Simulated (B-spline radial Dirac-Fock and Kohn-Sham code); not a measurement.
Calculated with a B-spline atomic structure program, using Dirac-Fock densities.

Question: This computed X-ray form factor belongs to an atom or ion in its tabulated ground configuration. Which?

| sin θ/λ (Å⁻¹) | f₀ |
| --- | --- |
| 0.1 | 76.117 |
| 0.15 | 75.042 |
| 0.25 | 71.800 |
| 0.4 | 65.008 |
| 0.45 | 62.469 |
| 0.7 | 50.032 |
| 1.2 | 33.517 |
| 3 | 13.332 |
| 6 | 5.776 |

Answer: Es²²⁺, with 77 electrons in [Xe] 4f14 5d9. f₀ tends to the number of electrons as s goes to zero, which the first rows give only roughly, and the rate of fall reflects the nuclear charge, 99.

Question: This computed X-ray form factor belongs to an atom or ion in its tabulated ground configuration. Which?

```
sin θ/λ (Å⁻¹)      f₀
         0.05  28.994
         0.15  28.942
          0.2  28.898
         0.25  28.840
          0.7  27.786
          0.8  27.431
          1.8  22.294
          2.5  18.097
            3  15.321
```

Answer: Bh⁷⁸⁺, with 29 electrons in [Ar] 3d10 4s1. f₀ tends to the number of electrons as s goes to zero, which the first rows give only roughly, and the rate of fall reflects the nuclear charge, 107.

Question: This computed X-ray form factor belongs to an atom or ion in its tabulated ground configuration. Which?

| sin θ/λ (Å⁻¹) | f₀ |
| --- | --- |
| 0.1 | 39.884 |
| 0.15 | 39.740 |
| 0.2 | 39.541 |
| 0.7 | 34.945 |
| 0.8 | 33.623 |
| 1.8 | 20.650 |
| 2 | 18.836 |
| 3 | 13.034 |
| 5 | 6.735 |

Answer: Am⁵⁵⁺, with 40 electrons in [Kr] 4d4. f₀ tends to the number of electrons as s goes to zero, which the first rows give only roughly, and the rate of fall reflects the nuclear charge, 95.

Question: This computed X-ray form factor belongs to an atom or ion in its tabulated ground configuration. Which?

```
sin θ/λ (Å⁻¹)      f₀
         0.08  18.973
         0.09  18.966
         0.15  18.905
         0.35  18.492
          0.5  17.984
         0.59  17.609
         0.99  15.467
         1.65  11.434
         2.76   7.012
```

Answer: Gd⁴⁵⁺, with 19 electrons in [Ar] 3d1. f₀ tends to the number of electrons as s goes to zero, which the first rows give only roughly, and the rate of fall reflects the nuclear charge, 64.
